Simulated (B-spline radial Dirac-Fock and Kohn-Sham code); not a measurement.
## Photoelectron lines of Bh⁴⁺ at 1070 eV

System: the Bh⁴⁺ ion in the configuration [Rn] 5f14 6d3 (predicted ground configuration).

Input file task.json (cfg lists n, l and occupation; rrms is the nuclear radius in fm):

```json
{"items": [{
  "Z": 107,
  "q": 4,
  "cfg": [[1, 0, 2], [2, 0, 2], [2, 1, 6], [3, 0, 2], [3, 1, 6], [3, 2, 10], [4, 0, 2], [4, 1, 6], [4, 2, 10], [4, 3, 14], [5, 0, 2], [5, 1, 6], [5, 2, 10], [5, 3, 14], [6, 0, 2], [6, 1, 6], [6, 2, 3]],
  "A": 270,
  "rrms": 5.9733,
  "do": ["binding", "quiet", "photo"],
  "hv": [28.2, 49.6, 64.5, 94.6, 218.0, 239.0, 730.0, 1070.0, 1260.0, 2090.0, 3520.0, 6050.0, 9080.0, 12500.0, 14000.0, 22700.0, 53800.0, 55300.0, 58700.0, 74200.0, 98700.0, 107000.0, 119000.0, 120000.0]
}]}
```

Launch: `python xray_run.py task.json out`

Model: a relativistic central-field model (Hartree-Slater potential of the initial state, Latter tail, multipole expansion of the photon field, Dirac-Fock thresholds). Program: a B-spline atomic structure program. The asymmetry parameter β is from the dipole term alone. Kinetic energies are from the vacuum level. Open shells are spread statistically over j, without multiplet splitting.

```csv
subshell,electrons,binding (eV),kinetic (eV),σ (kb),β
4f5/2,6,876.2,193.8,1290,0.41
4f7/2,8,849.5,220.5,?,?
5s,2,682.2,387.8,18.4,0.30
5p1/2,2,581.8,488.2,11.7,-0.02
5p3/2,4,430.0,640.0,75.4,0.45
5d3/2,4,282.4,787.6,74.2,0.23
5d5/2,6,260.0,810.0,121,0.83
5f5/2,6,87.98,982.0,140,0.81
5f7/2,8,83.98,986.0,180,0.87
6s,2,151.7,918.3,5.07,0.68
6p1/2,2,116.1,953.9,2.91,0.27
6p3/2,4,86.34,983.7,14.6,0.72
6d3/2,1.2,48.01,1022.0,2.82,0.45
6d5/2,1.8,46.06,1023.9,4.35,1.01
```

Q: What are σ and β for 4f7/2?

A: σ = 1690 kb, the largest of all subshells and 47 % of the total, and β = 0.38.

Run: 10 s of CPU time on 1 thread of Neoverse-V2 (shared host), peak memory 0.50 GiB.

Values without a named source are computed, but for edge energies of neutral atoms, which are taken from tables.
